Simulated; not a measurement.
C₂H₈AsGa (SMILES [CH3][Ga]([CH3])[AsH2]), singlet, at a GFN2-xTB geometry (such geometries of metal compounds can be far from the true shape); HF/STO-3G.

This input is right and runs as meant.

Here is a job for the program.
Input:
```yaml
crystal:
  periodic: [false, false, false]
  atoms:
    - {symbol: Ga, position_ang: [0.41134409, -0.56738828, 0.35285170]}
    - {symbol: C, position_ang: [2.18358417, -1.24807119, -0.44447018]}
    - {symbol: H, position_ang: [2.08508967, -2.27947158, -0.80004424]}
    - {symbol: H, position_ang: [2.98808853, -1.24152256, 0.29780563]}
    - {symbol: H, position_ang: [2.50593038, -0.63357006, -1.29263499]}
    - {symbol: C, position_ang: [-0.31834019, -1.52571280, 2.02293460]}
    - {symbol: H, position_ang: [-0.59825314, -2.55939518, 1.79183208]}
    - {symbol: H, position_ang: [-1.20733864, -1.02234374, 2.41957394]}
    - {symbol: H, position_ang: [0.42763898, -1.56773446, 2.82282014]}
    - {symbol: As, position_ang: [-0.83362992, 1.28794510, -0.69983659]}
    - {symbol: H, position_ang: [-2.06946727, 0.43296341, -0.53463662]}
    - {symbol: H, position_ang: [-0.56503154, 0.60062655, -2.01929770]}
basis:
  gaussian:
    orbitals: STO-3G
hamiltonian:
  xc: hf
```

It converges to -4189.64564 Eh.

Edit:
```diff
   xc: hf
+accuracy: tight
```

Task: What happens when this is run?

Result: accuracy has a value that isn't offered. The program stops before any SCF cycle: `Error: YAML parse error: error: line 21 column 1: unknown variant 'tight', expected one of low, medium, high`.

Edit:
```diff
-    - {symbol: H, position_ang: [-0.59825314, -2.55939518, 1.79183208]}
+    - {symbol: H, position_ang: [-0.40231407, -1.83581751, 1.95360384]}
```

Task: What happens when this is run?

Result: Two atoms were placed far too close. The run ends without an error, but with the wrong result: -4186.65754 Eh against -4189.64564 Eh for the correct input (2.99 Eh).

Edit:
```diff
   xc: hf
+magnetization: {spin_polarized: true, initial_magnetization: 1}
```

Task: Predict the outcome of the edited job.

Result: initial_magnetization was given the multiplicity, not the unpaired electrons. The program stops before any SCF cycle: `Error: a molecule whose nuclei and cores have a total charge of 84 cannot have a net charge of 0 together with 1 unpaired electrons`.

Edit:
```diff
   atoms:
-    - {symbol: Ga, position_ang: [0.41134409, -0.56738828, 0.35285170]}
+    - {symbol: Ga, position: [0.41134409, -0.56738828, 0.35285170]}
```

Task: Predict the outcome of the edited job.

Result: position was typed without its unit. The program stops before any SCF cycle: `Error: invalid value for 'crystal.atoms': an atom of a molecule in open space has symbol and position_ang alone`.
